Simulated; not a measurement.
Species: Fr1.5+. Configuration: [Hg] 6p(up 3, down 2.5) (fractional occupations, a model configuration).

All-electron calculation, scalar-relativistic Kohn-Sham, PBE, spin-polarised, spherical densities, finite nucleus; Fermi nuclear charge, rms radius 5.6951 fm. Program: a radial shooting solver on a logarithmic mesh with Libxc functionals.

Energy parts (eV):
part                       energy
total                  -659818.76
kinetic                 758974.58
electron-nucleus      -1655903.36
Hartree                 248741.63
exchange-correlation    -11631.61

Orbitals (lengths in bohr, moments of r in powers of bohr; <r^-3> diverges for s and p1/2):
| orbital | occ. | eigenvalue (eV) | <r^-3> | <r> | <r^2> |
|---|---|---|---|---|---|
| 1s up | 1 | -101319.5 | - | 0.01480 | 0.0003057 |
| 1s down | 1 | -101319.5 | - | 0.01480 | 0.0003057 |
| 2s up | 1 | -18546.11 | - | 0.06222 | 0.004600 |
| 2s down | 1 | -18546.11 | - | 0.06222 | 0.004600 |
| 2p up | 3 | -15686.73 | 37590 | 0.05719 | 0.004005 |
| 2p down | 3 | -15686.72 | 37590 | 0.05719 | 0.004005 |
| 3s up | 1 | -4583.071 | - | 0.1605 | 0.02949 |
| 3s down | 1 | -4583.063 | - | 0.1605 | 0.02949 |
| 3p up | 3 | -3776.731 | 8921 | 0.1635 | 0.03102 |
| 3p down | 3 | -3776.722 | 8921 | 0.1635 | 0.03102 |
| 3d up | 5 | -3014.589 | 1039 | 0.1484 | 0.02575 |
| 3d down | 5 | -3014.581 | 1039 | 0.1484 | 0.02575 |
| 4s up | 1 | -1116.856 | - | 0.3502 | 0.1384 |
| 4s down | 1 | -1116.842 | - | 0.3502 | 0.1384 |
| 4p up | 3 | -852.7948 | 2270 | 0.3751 | 0.1597 |
| 4p down | 3 | -852.7806 | 2270 | 0.3751 | 0.1597 |
| 4d up | 5 | -566.0911 | 237.7 | 0.3914 | 0.1764 |
| 4d down | 5 | -566.0752 | 237.7 | 0.3914 | 0.1764 |
| 4f up | 7 | -254.8817 | 51.10 | 0.3971 | 0.1863 |
| 4f down | 7 | -254.8643 | 51.10 | 0.3971 | 0.1863 |
| 5s up | 1 | -232.1828 | - | 0.7500 | 0.6289 |
| 5s down | 1 | -232.1456 | - | 0.7500 | 0.6289 |
| 5p up | 3 | -154.1984 | 484.8 | 0.8474 | 0.8067 |
| 5p down | 3 | -154.1631 | 484.8 | 0.8473 | 0.8065 |
| 5d up | 5 | -68.2466 | 38.31 | 1.034 | 1.220 |
| 5d down | 5 | -68.1814 | 38.36 | 1.033 | 1.217 |
| 6s up | 1 | -38.8179 | - | 1.749 | 3.424 |
| 6s down | 1 | -38.5129 | - | 1.747 | 3.418 |
| 6p up | 3 | -22.1997 | 64.47 | 2.188 | 5.393 |
| 6p down | 2.5 | -21.8579 | 64.46 | 2.192 | 5.415 |

The highest occupied level is 6p down at -21.858 eV. Spin moment in Bohr magnetons: 0.5. Summed over all electrons, <r^2> = 60.99 bohr^2, which gives a Langevin (diamagnetic) susceptibility term of -48.3 x 10^-6 cm^3/mol. The electron density at the nucleus is 4.459e+06 e/bohr^3 (large components only).

The run behind this took 0.28 s (wall time) on one thread (processor not recorded).
